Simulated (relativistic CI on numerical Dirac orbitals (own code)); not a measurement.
# Slater and spin-orbit integrals, Md20+

Calculated at this level of theory: Dirac-Coulomb-Breit CI, orbitals from a KLI potential per configuration, model QED (radiative potential, 1s self-energy scaled to tabulated hydrogen-like ionisation energies), unscaled Slater integrals (own radial code, finite nucleus).

Slater integrals F^k, G^k are unscaled and averaged over j, outside the closed core [Xe] 4f14; ζ comes from projecting the Hamiltonian with its Breit term on Σ l·s of the shell.

- 5d¹⁰5f6s²: ζ(5f) = 8000.2 cm⁻¹; <r>(5f) = 0.7753, <r^2>(5f) = 0.6831 (bohr units).
- 5d¹⁰5f²6s: F^2(5f,5f) = 132260, F^4(5f,5f) = 89751, F^6(5f,5f) = 67368, ζ(5f) = 7866.2, G^3(5f,6s) = 52371 cm⁻¹; <r>(5f) = 0.7784, <r^2>(5f) = 0.6884, <r>(6s) = 1.01, <r^2>(6s) = 1.131 (bohr units).
- 5d¹⁰5f6s6p: ζ(5f) = 8135.3, G^3(5f,6s) = 52063, F^2(5f,6p) = 87958, G^2(5f,6p) = 39660, G^4(5f,6p) = 33432, G^1(6s,6p) = 116450, ζ(6p) = 194230 cm⁻¹; <r>(5f) = 0.7737, <r^2>(5f) = 0.6802, <r>(6s) = 1.008, <r^2>(6s) = 1.125, <r>(6p) = 1.118, <r^2>(6p) = 1.39 (bohr units).

Averages of the first 10 configurations, taken without configuration mixing, which lowers the lowest level and can move excited configurations by several eV; other configurations of the list can lie among them:

```tsv
Configuration	Parity	States	Average energy above the lowest level (eV)
5d¹⁰5f6s²	odd	14	2.2
5d¹⁰5f²6s	even	182	21.2
5d¹⁰5f6s6p	even	168	58.3
5d¹⁰6s²6p	odd	6	39.6
5d¹⁰6s6p²	even	30	97.8
5d¹⁰5f6s6d	odd	280	126.6
5d¹⁰6s²5g	even	18	147.1
5d⁹5f²6s²	even	910	162.0
5d¹⁰6s²6d	even	10	109.8
5d¹⁰5f²6d	even	910	145.7
```

Timing: the run behind this needed 3.3 s (wall time) on one thread of Arm Neoverse N1. The host was shared with other jobs, which can slow a run.
